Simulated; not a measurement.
Spin states of [TiCl2(OSiH3)]+ ([SiH3][O][Ti+]([Cl])[Cl]). Each multiplicity (1, 3) was relaxed separately from this start (or a copy with other small noise):

```xyz
8

Ti    -0.2138     0.6080     1.7762
Cl     0.6491    -1.1700     2.5041
Cl     1.5394     1.7701     1.4371
O     -0.7890     0.2310     0.2408
Si    -0.3527    -0.3152    -1.2602
H      0.4211     0.8561    -1.8016
H     -1.6460    -0.4966    -1.9229
H      0.3919    -1.4833    -0.9734
```

Charge 1. Energies are electronic, without zero-point terms. Only these multiplicities were tried. The multiplicity alone is fixed; the spatial state is the one that the search reached.

Problem. Give the order of the spin states from r2SCAN/def2-TZVP (unrestricted).

Solution. Singlet < triplet. The singlet lies lowest; the triplet follows 57.1 kcal/mol above it.

```tsv
state	ΔE (kcal/mol)	<S²>	point group	bonding	Hessian
singlet	0.0	0.00	Cs	centre pyramidal, angles summing to 333° (bonds: 2 Cl–Ti, 3 H–Si, 1 O–Si, 1 O–Ti)	minimum
triplet	57.1	2.01	C1	centre trigonal planar (bonds: 2 Cl–Ti, 3 H–Si, 1 O–Si, 1 O–Ti)	not proven a minimum (small imaginary modes left: 22i cm⁻¹)
```

- singlet: distances Ti1–Cl2 2.136 Å, Ti1–Cl3 2.136 Å, Ti1–O4 1.706 Å; angles at Ti1 110, 110, 112°.
- triplet: distances Ti1–Cl2 2.195 Å, Ti1–Cl3 2.195 Å, Ti1–O4 1.849 Å; angles at Ti1 119, 120, 121°.
